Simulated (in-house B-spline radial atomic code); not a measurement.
Orbital energies and mean radii along the 96-electron series, configuration [Rn] 5f10. The effective charge is n√(-2ε), a non-relativistic measure. Computed with an all-electron radial atomic-structure program (B-spline basis): Dirac-Hartree-Fock, average of the configuration, finite nuclei.

For ions that NIST doesn't list, the configuration is carried over from the isoelectronic series.

| ion | Z | energy of 5f5/2 (Eh) | mean radius of 5f5/2 (bohr) | energy of 5p3/2 (Eh) | mean radius of 5p3/2 (bohr) | energy of 5f7/2 (Eh) | mean radius of 5f7/2 (bohr) | energy of 6p3/2 (Eh) | mean radius of 6p3/2 (bohr) | effective charge of 5f5/2 |
| --- | --- | --- | --- | --- | --- | --- | --- | --- | --- | --- |
| Cf2+ | 98 | -0.95077 | 1.1412 | -10.542 | 0.69121 | -0.88729 | 1.182 | -1.5069 | 1.7218 | 6.8948 |
| Es3+ | 99 | -1.5642 | 1.0625 | -11.502 | 0.67839 | -1.4919 | 1.0931 | -2.0153 | 1.6411 | 8.8437 |
| Fm4+ | 100 | -2.2509 | 1.001 | -12.544 | 0.66585 | -2.1687 | 1.0263 | -2.5747 | 1.5675 | 10.609 |
| Md5+ | 101 | -3.0021 | 0.95027 | -13.659 | 0.65361 | -2.909 | 0.97232 | -3.1789 | 1.5011 | 12.252 |
| No6+ | 102 | -3.8126 | 0.90701 | -14.838 | 0.6417 | -3.7079 | 0.92681 | -3.8246 | 1.4413 | 13.807 |
| Lr7+ | 103 | -4.6791 | 0.86927 | -16.079 | 0.63011 | -4.5619 | 0.88741 | -4.5096 | 1.3871 | 15.296 |
| Rf8+ | 104 | -5.5989 | 0.8358 | -17.377 | 0.61886 | -5.4686 | 0.85267 | -5.2323 | 1.3378 | 16.732 |
| Db9+ | 105 | -6.5703 | 0.80575 | -18.731 | 0.60793 | -6.4259 | 0.8216 | -5.9917 | 1.2925 | 18.125 |
| Sg10+ | 106 | ? | ? | ? | ? | ? | ? | ? | ? | ? |
| Bh11+ | 107 | -8.6618 | 0.7536 | -21.598 | 0.58702 | -8.487 | 0.76793 | -7.6173 | 1.2123 | 20.811 |
| Hs12+ | 108 | -9.7797 | 0.73068 | -23.11 | 0.57703 | -9.5884 | 0.74443 | -8.4821 | 1.1766 | 22.113 |
| Mt13+ | 109 | ? | ? | ? | ? | ? | ? | ? | ? | ? |
| Ds14+ | 110 | -12.156 | 0.68977 | -26.284 | 0.55793 | -11.929 | 0.70259 | -10.314 | 1.112 | 24.653 |
| Rg15+ | 111 | -13.413 | 0.67138 | -27.945 | 0.5488 | -13.166 | 0.68381 | -11.28 | 1.0827 | 25.896 |
| Cn16+ | 112 | -14.714 | 0.65414 | -29.655 | 0.53994 | -14.448 | 0.66625 | -12.279 | 1.0552 | 27.124 |
| Fl18+ | 114 | -17.451 | 0.62268 | -33.218 | 0.52299 | -17.142 | 0.63423 | -14.375 | 1.0047 | 29.539 |
| Mc19+ | 115 | -18.886 | 0.60826 | -35.072 | 0.51487 | -18.553 | 0.61958 | -15.472 | 0.98141 | 30.729 |
| Lv20+ | 116 | -20.364 | 0.59461 | -36.973 | 0.50699 | -20.007 | 0.60571 | -16.601 | 0.95933 | 31.909 |
| Ts21+ | 117 | ? | ? | ? | ? | ? | ? | ? | ? | ? |
| Og22+ | 118 | -23.448 | 0.56933 | -40.915 | 0.49188 | -23.04 | 0.58007 | -18.956 | 0.91833 | 34.241 |

**Question.** Fill in the row of Sg10+.

**Answer.** energy of 5f5/2 (Eh): -7.5917; mean radius of 5f5/2 (bohr): 0.7785; energy of 5p3/2 (Eh): -20.138; mean radius of 5p3/2 (bohr): 0.59732; energy of 5f7/2 (Eh): -7.4325; mean radius of 5f7/2 (bohr): 0.79353; energy of 6p3/2 (Eh): -6.7869; mean radius of 6p3/2 (bohr): 1.2509; effective charge of 5f5/2: 19.483.

**Question.** Fill in the row of Mt13+.

**Answer.** energy of 5f5/2 (Eh): -10.945; mean radius of 5f5/2 (bohr): 0.70948; energy of 5p3/2 (Eh): -24.672; mean radius of 5p3/2 (bohr): 0.56734; energy of 5f7/2 (Eh): -10.736; mean radius of 5f7/2 (bohr): 0.72273; energy of 6p3/2 (Eh): -9.3811; mean radius of 6p3/2 (bohr): 1.1432; effective charge of 5f5/2: 23.393.

**Question.** Fill in the row of Ts21+.

**Answer.** energy of 5f5/2 (Eh): -21.885; mean radius of 5f5/2 (bohr): 0.58165; energy of 5p3/2 (Eh): -38.921; mean radius of 5p3/2 (bohr): 0.49933; energy of 5f7/2 (Eh): -21.502; mean radius of 5f7/2 (bohr): 0.59256; energy of 6p3/2 (Eh): -17.763; mean radius of 6p3/2 (bohr): 0.93833; effective charge of 5f5/2: 33.079.

**Question.** How does the screening of 5f5/2 change?

**Answer.** Z less the effective charge goes from 91.11 at Z = 98 to 83.76 at Z = 118.

Timing: 20 timed runs behind this took 1 to 3.3 s of wall time each (median 1.8 s), on one thread (processor not recorded).
